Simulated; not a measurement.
Polarisability of the radon ion Rn6+, [Hg], at imaginary frequency. Method: scalar-relativistic Kohn-Sham, LB94 model potential, spin-polarised, spherical densities, finite nucleus; Fermi nuclear charge, rms radius 5.6915 fm; computed with a radial shooting solver on a logarithmic mesh with Libxc functionals. Response by self-consistent Sternheimer equations with the Hartree and adiabatic LDA kernel, the relativistic mass of each level held fixed and spin-orbit coupling left out.

w (hartree),alpha1(iw) (bohr^3),alpha2(iw) (bohr^5)
0.00266,4.381,7.121
0.0143,4.380,7.121
0.0360,4.375,7.118
0.0697,4.360,7.109
0.118,4.323,7.088
0.186,4.242,7.039
0.280,4.082,6.939
0.413,3.800,6.739
0.605,3.361,6.358
0.892,2.779,5.678
1.35,2.129,4.604
2.12,1.478,3.217
3.59,0.8568,1.831
6.94,0.3571,0.7518
17.5,0.09053,0.1597

Static values: alpha1 = 4.381 bohr^3 (0.6492 angstrom^3; uncoupled 7.936), alpha2 = 7.121 bohr^5, alpha3 = 29.21 bohr^7. C6 = 20.00, C8 = 191.9, triple-dipole C9 = 58.56 atomic units. One-pole (London) frequency 4 C6 / (3 alpha1^2) = 1.389 hartree, against 3.495 for minus the highest occupied eigenvalue.

Timing: the run behind this took 1.5 s on one thread (processor not recorded).
